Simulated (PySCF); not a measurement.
Electron correlation in Np³⁺ (neptunium, charge +3)

[Rn] 5f4, one real determinant. Computed with PySCF 2.14 in cc-pVDZ-X2C, with scalar relativity by spin-free X2C-1e. Frozen: [Xe] 4f14 5d10; 12 electrons correlated.

| level | correlation energy (mhartree) |
| --- | --- |
| CCSD | -291.86 |
| (T) | -9.05 |
| CCSD(T) | -300.91 |

Diagnostics: T1 = 0.0056, D1 = 0.0130, largest double amplitude 0.111.

The real determinant used has ⟨L²⟩ near 34 against 42 for a pure I term, so it mixes terms. Spin-orbit coupling, absent here, splits the open shell strongly.

Cost of the coupled-cluster step: about 14 core-seconds, for 12 correlated electrons.

Iterations:

```
CC2 = 0
CCSD nocc = (np.int64(8), np.int64(4)), nmo = (61, 61)
frozen orbitals [[0, 1, 2, 3, 4, 5, 6, 7, 8, 9, 10, 11, 12, 13, 14, 15, 16, 17, 18, 19, 20, 21, 22, 23, 24, 25, 26, 27, 28, 29, 30, 31, 32, 33, 34, 35, 36, 37, 38], [0, 1, 2, 3, 4, 5, 6, 7, 8, 9, 10, 11, 12, 13, 14, 15, 16, 17, 18, 19, 20, 21, 22, 23, 24, 25, 26, 27, 28, 29, 30, 31, 32, 33, 34, 35, 36, 37, 38]]
max_cycle = 100
direct = 0
conv_tol = 1e-08
conv_tol_normt = 1e-06
diis_space = 8
diis_start_cycle = 0
Init t2, MP2 energy = -0.279007144593228
Init E_corr(UCCSD) = -0.279007144595018
cycle = 1  E_corr(UCCSD) = -0.283113335730167  dE = -0.00410619114  norm(t1,t2) = 0.0450572
cycle = 2  E_corr(UCCSD) = -0.288593194160303  dE = -0.00547985843  norm(t1,t2) = 0.0170203
cycle = 3  E_corr(UCCSD) = -0.290538702231539  dE = -0.00194550807  norm(t1,t2) = 0.0104905
cycle = 4  E_corr(UCCSD) = -0.291092039396203  dE = -0.000553337165  norm(t1,t2) = 0.00742435
cycle = 5  E_corr(UCCSD) = -0.291299598566414  dE = -0.00020755917  norm(t1,t2) = 0.00602644
cycle = 6  E_corr(UCCSD) = -0.291825236533551  dE = -0.000525637967  norm(t1,t2) = 0.00314
cycle = 7  E_corr(UCCSD) = -0.291867222930532  dE = -4.1986397e-05  norm(t1,t2) = 0.000793397
cycle = 8  E_corr(UCCSD) = -0.291848094261422  dE = 1.91286691e-05  norm(t1,t2) = 0.000466631
cycle = 9  E_corr(UCCSD) = -0.291863654452703  dE = -1.55601913e-05  norm(t1,t2) = 0.000369125
cycle = 10  E_corr(UCCSD) = -0.291863188422436  dE = 4.66030267e-07  norm(t1,t2) = 0.000188216
cycle = 11  E_corr(UCCSD) = -0.29186387966525  dE = -6.91242814e-07  norm(t1,t2) = 6.71824e-05
cycle = 12  E_corr(UCCSD) = -0.291863416450793  dE = 4.63214457e-07  norm(t1,t2) = 1.2714e-05
cycle = 13  E_corr(UCCSD) = -0.291863486379411  dE = -6.99286183e-08  norm(t1,t2) = 3.15346e-06
cycle = 14  E_corr(UCCSD) = -0.291863385154136  dE = 1.01225275e-07  norm(t1,t2) = 1.16541e-06
cycle = 15  E_corr(UCCSD) = -0.291863381341726  dE = 3.81240972e-09  norm(t1,t2) = 4.3009e-07
UCCSD converged
E(UCCSD) = -28762.46434691167  E_corr = -0.2918633813417258
UCCSD(T) correction = -0.00905279044558361
```

The reference is one real determinant that mixes LS terms of this configuration.
